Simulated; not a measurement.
Polarisabilities and homonuclear dispersion coefficients (atomic units). Level of theory: scalar-relativistic Kohn-Sham, LDA (Slater exchange, VWN5 correlation), spin-polarised, spherical densities, finite nucleus; open shells are filled with parallel spins first (spin-orbit coupling, left out, can overturn this in heavy ions); Fermi nuclear charge, rms radius of each element as measured or else 0.836 A^(1/3) + 0.57 fm (a radial shooting solver on a logarithmic mesh with Libxc functionals). Response by self-consistent Sternheimer equations with the Hartree and adiabatic LDA kernel, the relativistic mass of each level held fixed and spin-orbit coupling left out. For heavy and open-shell atoms this level of theory can miss by tens of per cent. "Uncoupled" leaves out the induced potential. Quadrupole and octupole values are given only where no p, d or f shell is open.

| species | configuration | alpha1 (bohr^3) | alpha1, uncoupled | alpha2 (bohr^5) | alpha3 (bohr^7) | C6 | C8 | recommended alpha1 |
|---|---|---|---|---|---|---|---|---|
| Os | [Xe] 4f14 5d6 6s2 | 51.38 | 105.4 | - | - | 576.2 | - | 57 +/- 3 |
| H | 1s1 | 6.061 | 5.905 | 26.87 | 297.1 | 9.822 | 242.7 | 4.50711 +/- 3e-05 |
| Tl2+ | [Xe] 4f14 5d10 6s1 | 11.73 | 20.48 | 42.41 | 313.0 | 76.11 | 1419 | - |
| Th+ | [Rn] 6d1 7s2 | 81.90 | 136.6 | - | - | 1158 | - | - |
| Yb+ | [Xe] 4f14 6s1 | 53.98 | 84.18 | 751.6 | 7761 | 407.8 | 25050 | - |

Recommended values: Schwerdtfeger and Nagle, table of static dipole polarisabilities (2023 update), measured or computed.

Timing: 5 timed runs behind this needed 0.06 to 2.6 s of wall time each (median 1.9 s), on one thread (processor not recorded).
